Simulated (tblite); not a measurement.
Compound: C₆H₆BF₂N.
Bonds: N1–C2, C2–C3 (aromatic), C3–C4 (aromatic), C4–C5 (aromatic), C5–C6 (aromatic), C6–C7 (aromatic), C7–B8, B8–F9, B8–F10, C2–C7 (aromatic). Hydrogens: H11, H12 on N1; H13 on C3; H14 on C4; H15 on C5; H16 on C6.

Computed with GFN2-xTB (tblite), gas phase: L-BFGS steps from a force-field or distance-geometry start until the largest atomic force falls under 0.01 eV/Å.

Step 17: E = -805.9068 eV
```
atom  x, y, z in Å  |  force x, y, z in eV/Å
N1      1.0837   -1.8527   -0.2220   -0.057  -0.016  -0.032
C2      0.1967   -0.8291   -0.1576    0.074   0.075   0.006
C3     -1.1320   -1.0389   -0.5467    0.112  -0.124  -0.030
C4     -2.0382   -0.0087   -0.5687    0.027  -0.028   0.031
C5     -1.6378    1.2720   -0.2107    0.032   0.070   0.026
C6     -0.3432    1.4971    0.1940    0.065  -0.023   0.017
C7      0.6048    0.4619    0.2592    0.042   0.005   0.019
B8      1.9975    0.7778    0.8352   -0.090   0.008  -0.004
F9      2.9039   -0.1318    1.1951    0.020   0.004  -0.062
F10     2.3961    2.0155    1.0822    0.022   0.047   0.026
H11     0.7876   -2.7658   -0.5108   -0.051  -0.020   0.033
H12     2.0225   -1.7271    0.0971    0.095  -0.033   0.048
H13    -1.4197   -2.0369   -0.8360   -0.087  -0.078  -0.043
H14    -3.0587   -0.1963   -0.8621   -0.047  -0.001  -0.035
H15    -2.3421    2.0813   -0.2423   -0.126   0.161  -0.006
H16    -0.0289    2.4905    0.4828   -0.029  -0.049   0.005
```

Step 18: E = -805.9092 eV
```
atom  x, y, z in Å  |  force x, y, z in eV/Å
N1      1.0869   -1.8540   -0.2239    0.076   0.052   0.026
C2      0.1994   -0.8307   -0.1599    0.001   0.069   0.029
C3     -1.1306   -1.0411   -0.5469    0.069  -0.061  -0.047
C4     -2.0375   -0.0096   -0.5665    0.014  -0.007   0.013
C5     -1.6409    1.2739   -0.2102    0.072   0.047   0.019
C6     -0.3444    1.4976    0.1924    0.023  -0.031   0.034
C7      0.6027    0.4610    0.2607    0.063   0.030   0.007
B8      1.9962    0.7778    0.8343   -0.042   0.014  -0.007
F9      2.9107   -0.1311    1.1782   -0.004   0.004  -0.058
F10     2.3975    2.0136    1.0888   -0.010   0.039   0.019
H11     0.7908   -2.7645   -0.5203   -0.034  -0.025   0.050
H12     2.0199   -1.7298    0.1235   -0.051  -0.082  -0.031
H13    -1.4226   -2.0382   -0.8383   -0.063  -0.051  -0.031
H14    -3.0592   -0.1940   -0.8608   -0.021  -0.024  -0.023
H15    -2.3450    2.0863   -0.2433   -0.080   0.084  -0.005
H16    -0.0314    2.4916    0.4809   -0.013  -0.058   0.006
```

**Question.** Estimate the geometry and energy of step 19. (The exact step hangs on the optimiser's Hessian estimate; all steps are aligned on step 18, rigid shifts and turns removed.)

**Answer.** E = -805.9104 eV, largest force 0.137 eV/Å
```
atom  x, y, z in Å  |  force x, y, z in eV/Å
N1      1.0903   -1.8564   -0.2237   -0.120   0.051  -0.041
C2      0.2029   -0.8313   -0.1610   -0.022   0.023   0.036
C3     -1.1280   -1.0432   -0.5472    0.009   0.005  -0.047
C4     -2.0357   -0.0098   -0.5649    0.004   0.009  -0.008
C5     -1.6421    1.2764   -0.2093    0.037   0.012  -0.002
C6     -0.3446    1.4973    0.1924   -0.004  -0.016   0.039
C7      0.6033    0.4611    0.2610    0.024   0.029  -0.014
B8      1.9945    0.7798    0.8360   -0.005   0.026  -0.013
F9      2.9089   -0.1286    1.1789    0.011  -0.024  -0.048
F10     2.3997    2.0149    1.0888   -0.030   0.043   0.017
H11     0.7897   -2.7676   -0.5154   -0.027  -0.004   0.050
H12     2.0220   -1.7349    0.1168    0.104  -0.047   0.034
H13    -1.4269   -2.0394   -0.8398   -0.020  -0.010  -0.012
H14    -3.0585   -0.1922   -0.8624    0.025  -0.036  -0.003
H15    -2.3485    2.0913   -0.2434    0.000  -0.014   0.000
H16    -0.0347    2.4915    0.4818    0.014  -0.047   0.012
```

The energy changes by -0.0012 eV. The first-order estimate −F·Δx gives -0.0026 eV and the mean of the old and new forces, exact on a quadratic surface, -0.0012 eV. The step makes an angle of 58° with the force vector and moves no atom by more than 0.009 Å.

What follows is the cost of the whole relaxation. The run took 0.62 s of wall time on one thread of an Arm Neoverse N1, no GPU, shared host with 64 logical CPUs at a one-minute load of 60.
